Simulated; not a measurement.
Nb III, configuration [Ar] 3d10 4p6 4d3 5s2 (not the ground configuration). Calculated with a radial shooting solver on a logarithmic mesh with Libxc functionals: Dirac Kohn-Sham, PBE, spin-unpolarised, spherical densities, point nucleus; open shells fill j = l - 1/2 first.

Radial electron density D(r) = 4 pi r^2 rho(r):

r (bohr)  D(r) (e/bohr)
0.005795          14.75
0.007668          21.60
0.01015           30.11
0.01353           39.66
0.0179            47.69
0.02369           51.86
0.03134           50.58
0.04147           45.89
0.05531           44.21
0.07319           51.02
0.09684           61.34
0.1281            61.54
0.1709            47.87
0.2261            39.08
0.2992            44.90
0.3958            46.03
0.528             29.24
0.6986            13.24
0.9243            9.264
1.223             8.370
1.631             5.011
2.158             2.498
2.856             1.277
3.778            0.4428
5.039           0.06667
6.668          0.003566

D(r) has 3 maxima, at r = 0.0255, 0.112, 0.354 bohr, and minima at 0.0515, 0.228 bohr, inside which lie 2.06, 11.12 electrons.

Timing: the run behind this took 0.16 s of wall time on one thread (processor not recorded).
